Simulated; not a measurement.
`[NH2][GeH2][OH]` + CH₃NH₂ → `C[NH][GeH2][OH]` + NH₃  (ligand exchange at a Ge–N bond)

Isolated molecules relaxed with PBE0-D4/def2-TZVP; ΔE leaves out vibrations. CBS: MP2 limit from def2 TZ/QZ plus the TZ coupled-cluster correction, frozen cores. This one scheme is used for every species. Functionals use def2-TZVPP. For Ge outer-core shells are correlated without core-valence functions, which leaves a few kJ/mol of doubt a bond. Scalar relativity is left out up to krypton. One conformer a species, not always the lowest.

| level | ΔE (kJ/mol) |
| --- | --- |
| PBE0-D4 | -8.6 |
| r2SCAN | -7.7 |

(1) What does CCSD(T)/CBS give? (Estimate.)

Largest T1 diagnostic among the species: 0.011.

Results:

(1) Computed: -10.5 kJ/mol. The listed levels differ from it by 1.9, 2.8 kJ/mol.

The D4 term adds −4.4 kJ/mol with B3LYP and −2.6 kJ/mol with PBE0; it sums over pairs of atoms, weighted by their polarisabilities, and B3LYP, whose exchange is more repulsive, gets the larger term. In def2-TZVPP, CCSD(T) changes the Hartree–Fock value by −9.1 kJ/mol (the triples alone add −1.6 kJ/mol) and MP2 changes it by −10.6 kJ/mol.

B3LYP here is the variant with VWN-RPA as its local correlation; programs differ in this.

CCSD(T)/CBS has its own doubt, a few kJ/mol and more with outer-core shells, so smaller differences from it don't rank the levels.

Wall-clock times of runs on species here (4 to 11 atoms): PBE0-D4/def2-TZVPP single point (4 runs), 0.46 to 2.5 s each; CCSD(T)/def2-TZVPP single point (4 runs), 1.6 s to 2.2 min each. They ran on 2 to 4 threads of various AMD EPYC and Arm Neoverse processors (where recorded). Some hosts were shared, and the program was a development build.
